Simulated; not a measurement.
Ra, 88 electrons, occupied as [Rn] 7s1 7p1 (not the ground configuration).

Method: Dirac Kohn-Sham, Wu-Cohen GGA, spin-unpolarised, spherical densities, finite nucleus; open shells are shared between the two j in proportion to 2j + 1; Fermi nuclear charge, rms radius 5.7211 fm; computed with a radial shooting solver on a logarithmic mesh with Libxc functionals.

Energy parts (eV):
| part | energy |
|---|---|
| total | -681295.00 |
| kinetic | 815160.27 |
| electron-nucleus | -1741530.63 |
| Hartree | 257047.34 |
| exchange-correlation | -11971.99 |

Orbitals (lengths in bohr, moments of r in powers of bohr; <r^-3> diverges for s and p1/2; r(max) is where P^2 peaks; r(90%) holds 90 % of the orbital's charge):
| orbital | occ. | eigenvalue (eV) | r(max) | <r^-3> | r(90%) |
|---|---|---|---|---|---|
| 1s1/2 | 2 | -103893.3 | 0.008786 | - | 0.0269 |
| 2s1/2 | 2 | -19076.23 | 0.05191 | - | 0.0954 |
| 2p1/2 | 2 | -18383.76 | 0.03743 | - | 0.0829 |
| 2p3/2 | 4 | -15308.60 | 0.04586 | 30090 | 0.0957 |
| 3s1/2 | 2 | -4731.907 | 0.1462 | - | 0.232 |
| 3p1/2 | 2 | -4413.985 | 0.1357 | - | 0.224 |
| 3p3/2 | 4 | -3714.057 | 0.1525 | 7319 | 0.248 |
| 3d3/2 | 4 | -3196.184 | 0.1177 | 1296 | 0.223 |
| 3d5/2 | 6 | -3051.009 | 0.1222 | 1022 | 0.229 |
| 4s1/2 | 2 | -1161.347 | 0.3266 | - | 0.493 |
| 4p1/2 | 2 | -1019.500 | 0.3229 | - | 0.498 |
| 4p3/2 | 4 | -841.2780 | 0.3562 | 1879 | 0.548 |
| 4d3/2 | 4 | -611.3382 | 0.3450 | 308.3 | 0.561 |
| 4d5/2 | 6 | -578.2299 | 0.3548 | 237.0 | 0.577 |
| 4f5/2 | 6 | -277.2307 | 0.3059 | 56.30 | 0.602 |
| 4f7/2 | 8 | -268.9997 | 0.3102 | 52.97 | 0.610 |
| 5s1/2 | 2 | -242.4101 | 0.6898 | - | 1.04 |
| 5p1/2 | 2 | -189.5379 | 0.7140 | - | 1.10 |
| 5p3/2 | 4 | -150.3830 | 0.7867 | 410.1 | 1.21 |
| 5d3/2 | 4 | -73.4497 | 0.8679 | 52.71 | 1.44 |
| 5d5/2 | 6 | -67.8957 | 0.8932 | 39.88 | 1.48 |
| 6s1/2 | 2 | -36.1053 | 1.520 | - | 2.39 |
| 6p1/2 | 2 | -22.1005 | 1.687 | - | 2.76 |
| 6p3/2 | 4 | -16.4142 | 1.895 | 57.39 | 3.14 |
| 7s1/2 | 1 | -3.9967 | 4.035 | - | 6.80 |
| 6d3/2 | 0 | -2.3433 | 2.814 | 2.731 | 6.21 |
| 6d5/2 | 0 | -2.0682 | 2.958 | 1.917 | 6.58 |
| 7p1/2 | 0.333333 | -1.9109 | 5.225 | - | 8.78 |
| 7p3/2 | 0.666667 | -1.4927 | 5.840 | 4.339 | 9.80 |

The highest occupied level is 7p3/2 at -1.493 eV. The configuration is held as typed, so some empty levels lie below it. Summed over all electrons, <r^2> = 130.5 bohr^2, which gives a Langevin (diamagnetic) susceptibility term of -103 x 10^-6 cm^3/mol. The density falls to 0.001 e/bohr^3 at r = 5.57 bohr. The electron density at the nucleus is 4.431e+06 e/bohr^3.

Cost: the calculation behind this took 0.24 s of wall time on one thread (processor not recorded).
